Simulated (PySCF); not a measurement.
The aim was a calculation of HLiO, triplet, at a GFN2-xTB geometry (such geometries of metal compounds can be far from the true shape) (a higher spin typed on purpose: for a closed-shell molecule this is an excited state) with PySCF with M062X/def2-SVP.

Here is a job for PySCF.
```python
from pyscf import gto, scf, dft

mol = gto.M(
    atom='''
Li   -1.03425496   -0.89063491   -0.88776834
O     0.27603776    0.23786229    0.23944203
''',
    basis='def2-svp',
    spin=2,
    verbose=4,
)

mf = dft.UKS(mol)
mf.xc = 'm062x'
mf.kernel()
mf.analyze()
```

Output, abridged:

```
Traceback (most recent call last):
  File "input.py", line 3, in <module>
  File "site-packages/pyscf/gto/mole.py", line 119, in M
  File "site-packages/pyscf/gto/mole.py", line 2604, in build
  File "site-packages/pyscf/gto/mole.py", line 2392, in nelec
RuntimeError: Electron number 11 and spin 2 are not consistent
Note mol.spin = 2S = Nalpha - Nbeta, not 2S+1
```

Problem. Why isn't this the intended calculation, and what should change?

Solution. The line of atom 3 (H) was lost. The program stops before any SCF cycle: `RuntimeError: Electron number 11 and spin 2 are not consistent`. Mend: put the missing hydrogen line back.
```diff
+H     0.89446277    0.76900642    0.74776881
 ''',
```
The mended run converges to -83.11676 Eh.
